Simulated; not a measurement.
Values are calculated unless marked as measured or tabulated.
Lu3+, 68 electrons, occupied as [Xe] 4f14 (the NIST ground configuration). Level of theory: scalar-relativistic Kohn-Sham, BLYP, spin-polarised, spherical densities, finite nucleus; Fermi nuclear charge, rms radius 5.37 fm (a radial shooting solver on a logarithmic mesh with Libxc functionals).

Local quantities along the radius. ELF = 1/(1 + alpha^2) is the electron localisation function; alpha = (tau - tau_W)/tau_unif compares the Pauli kinetic energy density with that of the uniform gas (summed over spins); 4 pi r^2 rho is in e/bohr; -r V(r) is the screened charge that the Kohn-Sham potential of spin up presents (atomic units). tau is taken from the large components.

r (bohr),ELF,alpha,4 pi r^2 rho,-r V(r)
0.001074,0.999,0.02379,7.168,70.59
0.001421,0.999,0.02521,11.02,70.44
0.001866,0.999,0.02749,16.46,70.24
0.002468,0.999,0.03125,24.38,69.98
0.003266,0.999,0.03732,35.11,69.63
0.004322,0.998,0.04738,48.74,69.17
0.005672,0.996,0.06430,64.02,68.60
0.007505,0.991,0.09669,79.74,67.84
0.00993,0.974,0.1630,91.85,66.88
0.01303,0.915,0.3043,96.43,65.69
0.01725,0.717,0.6287,92.74,64.17
0.02282,0.418,1.181,86.19,62.28
0.02995,0.336,1.407,88.24,60.05
0.03963,0.521,0.9585,105.8,57.32
0.05244,0.723,0.6182,126.2,54.07
0.06938,0.692,0.6671,124.8,50.25
0.09107,0.423,1.167,104.6,46.01
0.1205,0.389,1.254,101.1,41.18
0.1594,0.674,0.6956,116.5,36.04
0.2093,0.683,0.6818,99.80,30.79
0.2769,0.290,1.563,62.06,25.29
0.3664,0.451,1.104,61.41,19.97
0.4809,0.711,0.6370,66.88,15.12
0.6363,0.576,0.8572,44.53,10.95
0.8419,0.350,1.362,23.26,7.913
1.114,0.471,1.060,14.43,5.901
1.462,0.590,0.8344,8.123,4.672
1.935,0.406,1.210,2.808,3.947
2.56,0.085,3.280,0.5202,3.603
3.36,0.004,16.20,0.04927,3.494
4.445,0.000,180.8,0.001702,3.201

On this mesh the ELF has minima near r = 0.030, 0.11, 0.32, 0.84 bohr, which separate the shells, and maxima near 0.060 (0.74), 0.18 (0.73), 0.48 (0.71), 1.5 (0.59).

Self-consistent cycle (total energy in hartree, residual of the potential): 1: -14529.56998, 2e+01; 2: -14555.48642, 8e+00; 3: -14560.01194, 2e+00; 4: -14559.66019, 3e+00; 5: -14560.86101, 2e-01; 6: -14560.87199, 2e-01; 7: -14560.87557, 7e-02; 8: -14560.87649, 2e-02; 9: -14560.87658, 7e-04; 10: -14560.87658, 1e-04; 11: -14560.87658, 4e-05; 12: -14560.87658, 1e-04; 13: -14560.87658, 1e-06; 14: -14560.87658, 1e-07; 15: -14560.87658, 1e-08.

The run behind this took 0.26 s of wall time on one thread (processor not recorded).
